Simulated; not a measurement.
The astatine ion At10+, configuration [Xe] 4f14 5d7. All-electron calculation, Dirac Kohn-Sham, BLYP, spin-unpolarised, spherical densities, point nucleus; open shells are shared between the two j in proportion to 2j + 1. Program: a radial shooting solver on a logarithmic mesh with Libxc functionals.

Unscreened Slater integrals over Kohn-Sham orbitals (hartree). Large and small components are both included.

| integral | value |
|---|---|
| F0(5d5/2,5d5/2) | 0.86667 |
| F2(5d5/2,5d5/2) | 0.46388 |
| F4(5d5/2,5d5/2) | 0.31647 |
| F0(5d5/2,5d3/2) | 0.87697 |
| F2(5d5/2,5d3/2) | 0.46880 |
| G2(5d5/2,5d3/2) | 0.46786 |
| G4(5d5/2,5d3/2) | 0.31919 |
| F0(5d5/2,5p3/2) | 0.92719 |
| F2(5d5/2,5p3/2) | 0.48864 |
| G1(5d5/2,5p3/2) | 0.61040 |
| G3(5d5/2,5p3/2) | 0.38560 |
| F0(5d5/2,5p1/2) | 0.95724 |
| G3(5d5/2,5p1/2) | 0.35909 |
| F0(5d3/2,5d3/2) | 0.88779 |
| F2(5d3/2,5d3/2) | 0.47467 |
| F0(5d3/2,5p3/2) | 0.94061 |
| F2(5d3/2,5p3/2) | 0.49895 |
| G1(5d3/2,5p3/2) | 0.62931 |
| G3(5d3/2,5p3/2) | 0.39769 |
| F0(5d3/2,5p1/2) | 0.97262 |
| G1(5d3/2,5p1/2) | 0.59763 |
| F0(5p3/2,5p3/2) | 1.0068 |
| F2(5p3/2,5p3/2) | 0.54581 |
| F0(5p3/2,5p1/2) | 1.0487 |
| G2(5p3/2,5p1/2) | 0.54743 |
| F0(5p1/2,5p1/2) | 1.0992 |

Timing: the run behind this took 0.2 s of wall time on one thread (processor not recorded).
